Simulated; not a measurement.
Reactions of `[OH][Al]([O][SiH3])[O][SiH3]`.

Isolated molecules relaxed with PBE0-D4/def2-TZVP; ΔE leaves out vibrations. CCSD(T)/CBS adds triple-zeta CCSD(T) − MP2 to the extrapolated MP2 energy (def2 sets, frozen cores). This one scheme is used for every species. Functionals use def2-TZVPP. def2 core potentials past Kr. For In, Sb outer-core shells are correlated without core-valence functions, which leaves a few kJ/mol of doubt a bond. One conformer a species, not always the lowest.

| reaction | ωB97M-V (kcal/mol) | B2PLYP (kcal/mol) | CCSD(T)/CBS(def2) (kcal/mol) |
| --- | --- | --- | --- |
| `[OH][Al]([O][SiH3])[O][SiH3]` + `OB(O)O` → `OB(O)O[SiH3]` + `[OH][Al]([OH])[O][SiH3]` | 4.4 | 4.7 | 4.4 |
| `[OH][Al]([O][SiH3])[O][SiH3]` + `[OH][InH2]` → `[SiH3][O][InH2]` + `[OH][Al]([OH])[O][SiH3]` | 0.3 | 0.5 | 0.0 |
| `[OH][Al]([O][SiH3])[O][SiH3]` + `[NH2][SbH][OH]` → `[OH][SbH][NH][SiH3]` + `[OH][Al]([OH])[O][SiH3]` | 10.9 | 11.8 | 10.7 |
| `[OH][Al]([O][SiH3])[O][SiH3]` + CH₄ → `[CH3][Al]([OH])[O][SiH3]` + `O[SiH3]` | 36.3 | 38.2 | 37.6 |
| `[OH][Al]([O][SiH3])[O][SiH3]` + `BO[SiH3]` → `[SiH3][O][Al]([O][SiH3])[O][SiH3]` + `BO` | -6.5 | -6.6 | -6.5 |
| `[OH][Al]([O][SiH3])[O][SiH3]` + HCl → `[OH][Al]([Cl])[O][SiH3]` + `O[SiH3]` | -1.0 | -0.2 | -0.4 |
| `[OH][Al]([O][SiH3])[O][SiH3]` + H–F → `[OH][Al]([F])[O][SiH3]` + `O[SiH3]` | -5.7 | -6.1 | -4.9 |

Largest T1 diagnostic: 0.017, for `[OH][InH2]`.

Wall times of runs on species here: PBE0-D4/def2-TZVP vibrational analysis (15 runs), 1.2 s to 2.8 min each. They ran on 2 to 8 threads of various AMD EPYC, Arm Neoverse and Intel Xeon processors (where recorded), plus one NVIDIA H100 GPU for one of the runs. Some shared hosts and GPUs; development build.
